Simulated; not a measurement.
Cs3+, configuration [Kr] 4d10 5s2 5p3.5 6s0.5 (fractional occupations, a model configuration). Calculated with a radial shooting solver on a logarithmic mesh with Libxc functionals: Dirac Kohn-Sham, exchange-only B88, spin-unpolarised, spherical densities, finite nucleus; open shells are shared between the two j in proportion to 2j + 1; Fermi nuclear charge, rms radius 4.8041 fm.

Spin-orbit splittings of the eigenvalues, e(l+1/2) - e(l-1/2), with zeta = 2 splitting/(2l+1) and mean radii in bohr:

| shell | occ. | splitting (eV) | zeta (eV) | <r> j=l-1/2 | <r> j=l+1/2 |
|---|---|---|---|---|---|
| 2p | 6 | 352.4 | 235.0 | 0.09402 | 0.09991 |
| 3p | 6 | 67.53 | 45.02 | 0.2887 | 0.3005 |
| 3d | 10 | 14.34 | 5.736 | 0.2714 | 0.2751 |
| 4p | 6 | 13.83 | 9.217 | 0.7200 | 0.7474 |
| 4d | 10 | 2.303 | 0.9211 | 0.8277 | 0.8379 |
| 5p | 3.5 | 2.042 | 1.361 | 1.857 | 1.926 |
| 5d | 0 | 0.2268 | 0.09071 | 2.594 | 2.620 |
| 6p | 0 | 0.4553 | 0.3036 | 4.165 | 4.279 |

Time and hardware: the calculation behind this needed 0.2 s of wall time on one thread (processor not recorded).
